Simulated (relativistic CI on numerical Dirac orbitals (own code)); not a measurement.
Inner-shell lines of Rn56+

Calculated at this level of theory: Dirac-Coulomb-Breit CI, orbitals from a KLI potential per configuration, model QED (radiative potential, 1s self-energy scaled to tabulated hydrogen-like ionisation energies), unscaled Slater integrals (own radial code, finite nucleus).

CI space (outside the closed core [Ne] 3s2 3d10): 3p6.4s2, 3p5.4s2.4d, 3p5.4s2.5s, 3p5.4s2.5d, 3p5.4s.4p.5d, 3p6.4s.4p, 3p5.4s.4p.5s. Levels of other configurations are missing.

The table holds the strongest lines. The upper levels have an inner-shell vacancy. Auger decay, open to those above the ionisation limit, is not computed, and radiative decays to configurations outside the model are missing too. Absolute energies can be off by a few tenths of a per cent, so close lines can change order. LS names give the leading component, which can be well under half, for lower levels too. Brackets number the levels in order of energy.

| λ (Å) | Upper | Lower | A (s⁻¹) | gA (s⁻¹) |
| --- | --- | --- | --- | --- |
| 3.57681 | 3p5.4s2.4d 1P°_1 [12] | 3p6.4s2 1S_0 [1] | 2.37e+14 | 7.11e+14 |
| 3.04344 | 3p5.4s2.4d 3D°_1 [15] | 3p6.4s2 1S_0 [1] | 1.03e+14 | 3.10e+14 |
| 2.66632 | 3p5.4s.4p.5d 3D_1 [70] | 3p6.4s.4p 3P°_1 [3] | 8.18e+13 | 2.45e+14 |
| 2.66622 | 3p5.4s.4p.5d 3P_2 [72] | 3p6.4s.4p 3P°_1 [3] | 4.90e+13 | 2.45e+14 |
| 2.66609 | 3p5.4s.4p.5d 3D_1 [66] | 3p6.4s.4p 3P°_0 [2] | 1.18e+14 | 3.54e+14 |
| 2.66528 | 3p5.4s.4p.5d 3P_2 [98] | 3p6.4s.4p 3P°_2 [4] | 5.90e+13 | 2.95e+14 |
| 2.66508 | 3p5.4s.4p.5d 3D_2 [77] | 3p6.4s.4p 3P°_1 [3] | 6.74e+13 | 3.37e+14 |
| 2.66472 | 3p5.4s2.5d 1P°_1 [34] | 3p6.4s2 1S_0 [1] | 1.26e+14 | 3.78e+14 |
| 2.66405 | 3p5.4s.4p.5d 1D_2 [125] | 3p6.4s.4p 1P°_1 [5] | 6.51e+13 | 3.25e+14 |
| 2.66388 | 3p5.4s.4p.5d 3P_1 [103] | 3p6.4s.4p 3P°_2 [4] | 1.05e+14 | 3.16e+14 |
| 2.66377 | 3p5.4s.4p.5d 3D_3 [105] | 3p6.4s.4p 3P°_2 [4] | 5.44e+13 | 3.81e+14 |
| 2.66374 | 3p5.4s.4p.5d 1P_1 [126] | 3p6.4s.4p 1P°_1 [5] | 1.21e+14 | 3.64e+14 |
| 2.66099 | 3p5.4s.4p.5d 3D_3 [113] | 3p6.4s.4p 3P°_2 [4] | 2.74e+13 | 1.92e+14 |
| 2.34752 | 3p5.4s.4p.5d 3D_2 [157] | 3p6.4s.4p 3P°_1 [3] | 3.38e+13 | 1.69e+14 |
| 2.34711 | 3p5.4s.4p.5d 3D_1 [158] | 3p6.4s.4p 3P°_1 [3] | 5.08e+13 | 1.53e+14 |
| 2.34694 | 3p5.4s.4p.5d 3D_1 [155] | 3p6.4s.4p 3P°_0 [2] | 5.16e+13 | 1.55e+14 |
| 2.34611 | 3p5.4s2.5d 3D°_1 [143] | 3p6.4s2 1S_0 [1] | 6.14e+13 | 1.84e+14 |
| 2.34527 | 3p5.4s.4p.5d 3D_2 [174] | 3p6.4s.4p 3P°_2 [4] | 4.16e+13 | 2.08e+14 |
| 2.34524 | 3p5.4s.4p.5d 3D_3 [175] | 3p6.4s.4p 3P°_2 [4] | 5.92e+13 | 4.14e+14 |
| 2.34504 | 3p5.4s.4p.5d 3F_2 [188] | 3p6.4s.4p 1P°_1 [5] | 5.56e+13 | 2.78e+14 |

Timing: the run behind this took 0.59 s (wall time) on one thread (processor not recorded).
